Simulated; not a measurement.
Species: Zr. Configuration: [Ar] 3d10 4s2 4p4 4d4 5s2 (not the ground configuration). Calculated with a radial shooting solver on a logarithmic mesh with Libxc functionals: Dirac Kohn-Sham, XLYP, spin-unpolarised, spherical densities, point nucleus; open shells are shared between the two j in proportion to 2j + 1.

Normalised radial functions P(r) = r R(r) (large component), r in bohr:

r,4p3/2
0.002589,0.0019
0.003453,0.0032
0.004606,0.0056
0.006193,0.0097
0.00826,0.0165
0.01102,0.0276
0.01481,0.0459
0.01975,0.0734
0.02635,0.1134
0.03542,0.1692
0.04725,0.2337
0.06301,0.2945
0.08472,0.3221
0.113,0.2715
0.1507,0.1085
0.2026,-0.1623
0.2703,-0.4214
0.3605,-0.5003
0.4846,-0.2551
0.6464,0.2470
0.8621,0.7531
1.15,0.9762
1.546,0.8176
2.062,0.4752
2.75,0.1901
3.697,0.0474
4.931,0.0071
6.577,0.0005
8.843,0.0000
11.79,0.0000

4p3/2: eigenvalue -34.993 eV, 2 radial nodes at r = 0.171, 0.567 bohr, <r> = 1.35 bohr, 90 % of the charge inside 2.00 bohr.

Time and hardware: the run behind this took 0.15 s (wall time) on one thread (processor not recorded).
